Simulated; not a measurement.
Results of a calculation; reference values are marked as such.
Cl V, 13 electrons, occupied as [Ne] 3s2 3p1 (the NIST ground configuration). Level of theory: Dirac Kohn-Sham, PBE, spin-unpolarised, spherical densities, finite nucleus; open shells are shared between the two j in proportion to 2j + 1; Fermi nuclear charge, rms radius 3.3654 fm (a radial shooting solver on a logarithmic mesh with Libxc functionals).

Unscreened Slater integrals over Kohn-Sham orbitals (cm^-1). Large and small components are both included.

| integral | value |
|---|---|
| F0(3p3/2,3p3/2) | 136510 |
| F2(3p3/2,3p3/2) | 69939 |
| F0(3p3/2,3p1/2) | 136730 |
| G2(3p3/2,3p1/2) | 70032 |
| F0(3p3/2,3s1/2) | 140970 |
| G1(3p3/2,3s1/2) | 94657 |
| F0(3p3/2,2p3/2) | 183850 |
| F2(3p3/2,2p3/2) | 35785 |
| G0(3p3/2,2p3/2) | 14763 |
| G2(3p3/2,2p3/2) | 14972 |
| F0(3p1/2,3p1/2) | 136950 |
| F0(3p1/2,3s1/2) | 141210 |
| G1(3p1/2,3s1/2) | 94846 |
| F0(3p1/2,2p3/2) | 184380 |
| G2(3p1/2,2p3/2) | 14956 |
| F0(3s1/2,3s1/2) | 145990 |
| F0(3s1/2,2p3/2) | 192640 |
| G1(3s1/2,2p3/2) | 16071 |
| F0(2p3/2,2p3/2) | 496370 |
| F2(2p3/2,2p3/2) | 230610 |

Cost: the calculation behind this took 0.09 s (wall time) on one thread (processor not recorded).
